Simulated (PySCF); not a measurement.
Identify the unknown among the candidates.

All candidates are C4H11NSi.

| technique | computed result |
| --- | --- |
| 1H NMR | chemical shifts (computed TMS as zero) by class: 4.53 (3 H), 2.90 (4 H), 1.64 (4 H) ppm [GIAO CAM-B3LYP/pcSseg-1] |
| Polarisability | 81.3 au [CAM-B3LYP/def2-SVPD] |
| XPS | Si2p3/2 106.6, C1s 290.6 (×2), C1s 291.3 (×2), N1s 404.0, Si1s 1846.5 eV [ΔSCF SCAN, pcX-2 on the ionised atom, pcseg-1 elsewhere, spin-free X2C, 2p3/2 from a spin–orbit splitting computed afterwards within the 2p shell] |
| Rotational structure | rotational constants A, B, C: 6.340, 1.892, 1.563 GHz [PBE0-D3(BJ)/def2-SVP] |
| UV, first state | lowest singlet excitation: 5.60 eV (221 nm, f = 0.009) [TDDFT CAM-B3LYP/def2-SVPD] |
| UV, strongest line | among the 10 lowest singlet transitions: S10 at 8.21 eV (151 nm, f = 0.039) [TDDFT CAM-B3LYP/def2-SVPD] |
| 13C NMR | chemical shifts (computed TMS as zero) by class: 51.1 (2 C), 30.6 (2 C) ppm [GIAO CAM-B3LYP/pcSseg-1] |
| Valence photoelectron | vertical ionisation energy: 8.10 eV [ΔSCF CAM-B3LYP/def2-SVPD] |

Electronic properties: PySCF, gas phase, density fitting. Levels stand in brackets. The structure is a single PBE0-D3(BJ)/def2-SVP conformer in the gas phase; no vibrational or solvent corrections. NMR values are class means; diastereotopic atoms form classes of their own.

Question: Which candidate is it?
A. `C=N[Si@H](C)CC`
B. `C[Si@H]1CCCN1`
C. `C[C@H]1CN[SiH2]C1`
D. `N[SiH2]C1CCC1`
E. `[SiH3]N1CCCC1`

Answer: E. It is `[SiH3]N1CCCC1`. Numbering: `[SiH3:1][N:2]1[CH2:3][CH2:4][CH2:5][CH2:6]1`. Its formula, C4H11NSi, gives 1 degree of unsaturation: 1 ring and 0 π bonds in the structure found. 4 carbons fall into 2 classes; from least to most shielded: ring sp3 carbon bound to nitrogen [C3/C6] (51.1 ppm, 2 C, up to 2.9 ppm apart in this geometry), ring CH2 carbon [C4/C5] (30.6 ppm, 2 C). Hydrogen classes from least to most shielded: 3 H on an SiH3 silicon, Si1 (4.53 ppm), 4 H on 2 like atoms (sp3 carbon bound to nitrogen), C3/C6 (2.90 ppm), 4 H on 2 ring CH2 carbons, C4/C5 (1.64 ppm). The core levels belong to: Si2p3/2 106.6 eV, SiH3 silicon [Si1]; C1s 290.6 eV, ring CH2 carbon [C4/C5]; C1s 291.3 eV, sp3 carbon bound to nitrogen [C3/C6]; N1s 404.0 eV, silicon-bound nitrogen [N2]; Si1s 1846.5 eV, SiH3 silicon [Si1]. One atom of each topological class was ionised and stands for its class. The first electron is taken from the HOMO, whose largest Löwdin shares are 0.52 on the silicon-bound nitrogen, 0.09 on each of 2 atoms of one kind (sp3 carbon bound to nitrogen) and 0.07 on the SiH3 silicon. The optimised geometry has point group C1 and is an asymmetric top.

The others, at the same levels:
- `C=N[Si@H](C)CC` fails: its computed lowest singlet excitation is 4.09 eV (303 nm, f = 0.000) (against 5.60 eV), vertical ionisation energy is 9.10 eV (against 8.10 eV) and static isotropic polarisability is 83.8 au (against 81.3 au).
- `C[Si@H]1CCCN1` fails: its computed core binding energies are Si2p3/2 106.1, C1s 289.8, C1s 289.8, C1s 290.5, C1s 291.2, N1s 403.9, Si1s 1846.0 eV, rotational constant A is 4.733 GHz (against 6.340 GHz) and smallest rotational constant is 1.890 GHz (against 1.563 GHz).
- `C[C@H]1CN[SiH2]C1` fails: its computed core binding energies are Si2p3/2 106.4, C1s 289.8, C1s 290.5, C1s 290.5, C1s 291.2, N1s 404.1, Si1s 1846.3 eV, lowest singlet excitation is 5.90 eV (210 nm, f = 0.004) (against 5.60 eV) and vertical ionisation energy is 8.64 eV (against 8.10 eV).
- `N[SiH2]C1CCC1` fails: its computed core binding energies are Si2p3/2 106.4, C1s 289.8, C1s 290.3, C1s 290.3 (×2), N1s 404.5, Si1s 1846.3 eV and rotational constant A is 5.844 GHz (against 6.340 GHz).

Each candidate is one conformer, not necessarily the lowest. The conformers computed, where there is a choice (atom-mapped SMILES and torsion angles):
- `[CH2:1]=[N:2][Si@H:3]([CH3:4])[CH2:5][CH3:6]`: C1–N2–Si3–C4 -121°, N2–Si3–C5–C6 -58°
- `[NH2:1][SiH2:2][CH:3]1[CH2:4][CH2:5][CH2:6]1`: N1–Si2–C3–C4 -163°, H–N1–Si2–C3 161°, H–N1–Si2–C3 -60°

The conformers of `[SiH3]N1CCCC1`, `C[Si@H]1CCCN1` and `C[C@H]1CN[SiH2]C1` aren't listed.

Run times: 11 timed runs behind this (inputs of 17 atoms) took 25 s to 2.6 min of wall time each (median 70 s), on one thread (processor not recorded). For example: CAM-B3LYP/pcSseg-1 NMR shielding, 25 s; PBE0-D3(BJ)/def2-SVP geometry optimisation (3 runs), 65 to 80 s each; TDDFT CAM-B3LYP/def2-SVPD (3 runs), 70 s to 2.6 min each. This isn't a like-for-like benchmark.
